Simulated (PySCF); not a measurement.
# Finite-field polarisability of Hg²⁺ (mercury, charge +2)

[Xe] 4f14 5d10, closed-shell 1S. All numbers are calculated (PySCF 2.14, a scalar-relativistic core potential, in def2-TZVPPD with the def2 core potential (60 electrons)). Frozen: 5s2 5p6. Energy changes in a uniform field (μhartree):

```json
{"axis": "x", "F (au)": "0.0055", "HF": "-98.406", "MP2": "-100.794", "CCSD": "-100.488", "CCSD(T)": "-100.978"}
{"axis": "x", "F (au)": "0.011", "HF": "-393.682", "MP2": "-403.239", "CCSD": "-402.018", "CCSD(T)": "-403.979"}
```

Q: Derive α along x at CCSD(T) from the two fields.

A: With ΔE = −αF²/2 − γF⁴/24, α = −(16 ΔE(F) − ΔE(2F))/(6F²) = 6.676 bohr³.

Q: And the mean polarisability at each level?

A: HF 6.506, MP2 6.664, CCSD 6.644, CCSD(T) 6.676 bohr³.
